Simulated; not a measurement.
Results of a calculation; reference values are marked as such.
Db3+, configuration [Rn] 5f13.5 6d1.5 7s0.5 7p0.5 (fractional occupations, a model configuration). Level of theory: scalar-relativistic Kohn-Sham, PBE, spin-polarised, spherical densities, finite nucleus; open shells are filled with parallel spins first (spin-orbit coupling, left out, can overturn this in heavy ions); Fermi nuclear charge, rms radius 5.96 fm (estimated from 0.836 A^(1/3) + 0.57 fm) (a radial shooting solver on a logarithmic mesh with Libxc functionals).

Normalised radial functions P(r) = r R(r), r in bohr:

r,6d up,7s down,7p up
0.0007684,0.0000,0.0396,0.0011
0.001058,0.0000,0.0468,0.0018
0.001446,0.0000,0.0540,0.0030
0.001991,0.0001,0.0611,0.0049
0.002742,0.0002,0.0665,0.0079
0.003745,0.0005,0.0683,0.0124
0.005158,0.0012,0.0638,0.0195
0.007047,0.0027,0.0499,0.0297
0.009704,0.0060,0.0231,0.0438
0.01326,0.0126,-0.0155,0.0603
0.01826,0.0262,-0.0612,0.0763
0.02494,0.0501,-0.0944,0.0821
0.03435,0.0895,-0.0886,0.0642
0.0473,0.1403,-0.0208,0.0110
0.06462,0.1788,0.0832,-0.0640
0.08899,0.1587,0.1367,-0.1114
0.1216,0.0359,0.0415,-0.0597
0.1674,-0.1589,-0.1439,0.0831
0.2287,-0.2466,-0.1567,0.1514
0.315,-0.0614,0.1030,0.0013
0.4303,0.2668,0.2592,-0.2016
0.5926,0.3528,-0.0229,-0.1274
0.8161,-0.0044,-0.3794,0.2016
1.115,-0.5031,-0.2407,0.3533
1.535,-0.7907,0.3191,0.0895
2.098,-0.7274,0.7245,-0.3815
2.889,-0.4408,0.6599,-0.6603
3.946,-0.1693,0.3154,-0.5286
5.435,-0.0343,0.0738,-0.2201
7.425,-0.0031,0.0078,-0.0431
10.22,-0.0001,0.0003,-0.0029

6d up: eigenvalue -31.018 eV, 3 radial nodes at r = 0.129, 0.334, 0.814 bohr, <r> = 1.99 bohr, 90 % of the charge inside 2.93 bohr. 7s down (empty): eigenvalue -29.313 eV, 6 radial nodes at r = 0.0118, 0.0505, 0.131, 0.283, 0.583, 1.29 bohr, <r> = 2.55 bohr, 90 % of the charge inside 3.60 bohr. 7p up: eigenvalue -21.365 eV, 5 radial nodes at r = 0.0497, 0.140, 0.316, 0.677, 1.63 bohr, <r> = 3.28 bohr, 90 % of the charge inside 4.64 bohr.

The calculation behind this took 0.48 s of wall time on one thread (processor not recorded).
